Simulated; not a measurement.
Consider the ligand exchange at a Mg–Br bond: `C[CH2][Mg][Br]` + NH₃ → `C[CH2][Mg][NH2]` + HBr.

Program: an electronic-structure code. Geometries: PBE0-D4/def2-TZVP. ΔE: electronic, gas phase. CCSD(T)/CBS is the MP2 limit (def2-TZVPP, def2-QZVPP) plus CCSD(T) − MP2 in def2-TZVPP, frozen cores. This one scheme is used for every species. DFT in def2-TZVPP. HSE06 is defined as in plane-wave codes. For Br, Mg outer-core shells are correlated without core-valence functions, which leaves a few kJ/mol of doubt a bond. Scalar relativity is left out up to krypton. Each species was taken in one conformer, which may not be the lowest.

```tsv
level	ΔE (kJ/mol)	difference from CCSD(T)/CBS
B97M-V	163.2	3.3
PBE0-D4	165.8	5.9
r2SCANh-D4	166.8	6.9
HSE06-D4	166.3	6.4
PBE-QIDH	168.4	8.5
revPBE	158.8	-1.1
HSE06	166.7	6.8
BHLYP	169.8	9.9
LC-ωPBE	161.5	1.6
RPA@PBE/def2-TZVPP	149.4	-10.5
HF/def2-SVP	178.7	18.8
CCSD(T)/def2-SVP	160.0	0.1
HF/def2-QZVPP	184.1	24.2
MP2/def2-QZVPP	160.2	0.3
HF/CBS(def2)	184.0	24.1
CCSD/CBS(def2)	162.2	2.3
CCSD(T)/CBS	159.9	0
```

**Question.** What do rigid-rotor, harmonic-oscillator terms from PBE0-D4/def2-TZVP frequencies (298.15 K, 1 bar) make of the CCSD(T)/CBS value? (Estimate.)

**Answer.** The program gave: ΔZPE = -15.2 kJ/mol, ΔH = +146.5 kJ/mol, ΔS = 18 J/(mol·K), ΔG = +141.2 kJ/mol. Modes under 50 cm⁻¹ make the entropy rough.

Largest T1 diagnostic among the species: 0.009.

From PBE to PBE0 (25 % exact exchange), in def2-TZVPP and without D4, ΔE moves by +9.1 kJ/mol. In def2-TZVPP, CCSD(T) changes the Hartree–Fock value by −27.5 kJ/mol (the triples alone add −2.2 kJ/mol) and MP2 changes it by −25.8 kJ/mol. Leaving LDA and LC-ωPBE aside and taking each functional with its dispersion term where it has one, the values, not all of them listed here, spread over 19.7 kJ/mol, from BLYP-D4 to r2SCAN0-D4. LDA lies −5.7 kJ/mol from PBE without D4.

CCSD(T)/CBS has its own doubt, a few kJ/mol and more with outer-core shells, so smaller differences from it don't rank the levels.

Wall-clock times of runs on species here (2 to 11 atoms): LC-wPBE/def2-TZVPP single point (3 runs), 0.55 to 1.9 s each; CCSD(T)/def2-SVP single point (4 runs), 0.45 to 5.5 s each; PBE0-D4/def2-TZVP relaxation (4 runs), 2.4 to 16 s each; PBE0-D4/def2-TZVP vibrational analysis (4 runs), 3.5 s to 1.7 min each. They ran on 2 to 4 threads of various AMD EPYC, Arm Neoverse and Intel Xeon processors. The hosts were shared with other jobs. The program was a development build.
